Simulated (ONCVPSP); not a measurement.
## Cutoff test, At, ONCV

```
Element                 : astatine
Generator               : ONCVPSP 4.0.1
Type                    : optimised norm-conserving Vanderbilt (ONCV)
Functional              : LDA (Perdew-Zunger)
Relativity              : scalar-relativistic
Frozen core             : [Xe] 4f14
Valence charge          : 17
Reference configuration : 5d10 6s2 6p5
Partial waves           : 6s: rc 1.70 bohr, ncon 4, nbas 8, qcut 3.6 1/bohr, 2 projectors, debl 2.4 Ha; 6p: rc 1.75 bohr, ncon 5, nbas 8, qcut 4.7 1/bohr, 1 projector; 5d: rc 1.30 bohr, ncon 5, nbas 10, qcut 11.2 1/bohr, 2 projectors, debl 2 Ha
Local potential         : polynomial inside 1.15 bohr (lpopt 5, dvloc0 4 Ha)
Core correction         : polynomial model core, fcfact 0.4
```

Question: For each optimised wave give the share of its norm inside rc, the residual kinetic energy above qcut (Ha) and the cutoffs (Ha) for errors of 10, 1, 0.1 and 0.01 mHa per electron.

Answer:

```
         wave  norm inside rc  residual KE  10 mHa  1 mHa  0.1 mHa  0.01 mHa
           6s           0.372      7.0e-03     6.1   15.1     46.2      56.1
s projector 2           0.086      1.6e-02     7.3   46.3     80.5      99.1
           6p           0.160      2.8e-02    30.6   59.3     67.8      81.8
           5d           0.715      7.2e-06    23.4   30.6     51.4      61.0
d projector 2           0.070      1.5e-06    20.3   26.2     43.0      55.2
```

The occupied waves need 59 Ha and 68 Ha for 1 and 0.1 mHa. Note: ghosts flagged at negative energy: s at -121.1 eV, p at -53.1 eV; no localised positive-energy state flagged. A true bound ghost makes a file unfit for plane-wave use.

Run time: the ONCVPSP run behind this took 5.3 s on one thread (processor not recorded).
